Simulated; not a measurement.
`B[N](C)[GeH3]` + `[SiH3]N[SiH3]` → `B[SiH2]N[SiH3]` + `C[NH][GeH3]`  (formal exchange of groups at a B–N bond)

Computed with an electronic-structure code on PBE0-D4/def2-TZVP structures; ΔE is electronic, products minus reactants. CCSD(T)/CBS is the MP2 limit (def2-TZVPP, def2-QZVPP) plus CCSD(T) − MP2 in def2-TZVPP, frozen cores. This one scheme is used for every species. Functionals use def2-TZVPP. B3LYP here is the variant with VWN-RPA as its local correlation; programs differ in this. HSE06 is defined as in plane-wave codes. For Ge outer-core shells are correlated without core-valence functions, which leaves a few kJ/mol of doubt a bond. Scalar relativity is left out up to krypton. One conformer a species, not always the lowest.

```
             level  ΔE (kJ/mol)  difference from CCSD(T)/CBS
       LDA (SPW92)        192.6                          9.0
            PBE-D4        177.5                         -6.1
         revPBE-D4        175.6                         -8.0
           BLYP-D4        184.4                          0.8
            B97M-V        176.2                         -7.4
           PBE0-D4        177.2                         -6.4
        r2SCANh-D4        181.4                         -2.2
        r2SCAN0-D4        181.5                         -2.1
          HSE06-D4        177.2                         -6.4
          BHLYP-D4        184.3                          0.7
      CAM-B3LYP-D4        187.5                          3.9
           ωB97X-V        178.7                         -4.9
           ωB97M-V        186.1                          2.5
            B2PLYP        186.7                          3.1
          PBE-QIDH        183.6                          0.0
               PBE        175.6                         -8.0
            revPBE        168.4                        -15.2
              BLYP        179.9                         -3.7
            r2SCAN        180.9                         -2.7
              PBE0        175.7                         -7.9
             B3LYP        181.1                         -2.5
           r2SCANh        181.0                         -2.6
           r2SCAN0        181.1                         -2.5
             HSE06        175.8                         -7.8
             BHLYP        182.2                         -1.4
           LC-ωPBE        177.2                         -6.4
RPA@PBE/def2-TZVPP        186.3                          2.7
       HF/def2-SVP        181.8                         -1.8
      MP2/def2-SVP        205.9                         22.3
     CCSD/def2-SVP        195.8                         12.2
  CCSD(T)/def2-SVP        199.4                         15.8
     HF/def2-TZVPP        174.7                         -8.9
    MP2/def2-TZVPP        194.8                         11.2
   CCSD/def2-TZVPP        183.4                         -0.2
     HF/def2-QZVPP        174.8                         -8.8
    MP2/def2-QZVPP        193.1                          9.5
SCS-MP2/def2-QZVPP        189.3                          5.7
      HF/CBS(def2)        174.8                         -8.8
     MP2/CBS(def2)        191.7                          8.1
    CCSD/CBS(def2)        180.4                         -3.2
       CCSD(T)/CBS        183.6                            0
```

Largest T1 diagnostic among the species: 0.013.

Leaving LDA and LC-ωPBE aside and taking each functional with its dispersion term where it has one, the values spread over 11.8 kJ/mol, from revPBE-D4 to CAM-B3LYP-D4. LDA lies +17.0 kJ/mol from PBE without D4. At CCSD(T), def2-SVP lies +15.8 kJ/mol from the extrapolated value and def2-TZVPP +3.1 kJ/mol.

CCSD(T)/CBS has its own doubt, a few kJ/mol and more with outer-core shells, so smaller differences from it don't rank the levels.

Wall times of runs on species here (10 to 12 atoms): revPBE-D4/def2-TZVPP single point (4 runs), 2.8 to 3.1 s each on 2 to 4 threads; PBE0-D4/def2-TZVPP single point (4 runs), 3.2 to 4.4 s each on 2 to 4 threads; CCSD(T)/def2-SVP single point (4 runs), 3.7 to 11 s each on 2 to 4 threads; r2SCANh-D4/def2-TZVPP single point (4 runs), 3.4 to 7.5 s each on 2 to 4 threads; CCSD(T)/def2-QZVPP single point, 17 s on one NVIDIA H100 GPU, with 2 threads; PBE0-D4/def2-TZVP vibrational analysis (4 runs), 63 s to 2.8 min each on 2 to 4 threads, plus one NVIDIA H100 GPU for one of the runs. They ran on AMD EPYC 7R13 or Arm Neoverse V1 (where recorded). Some hosts and some GPUs were shared with other jobs. The program was a development build.
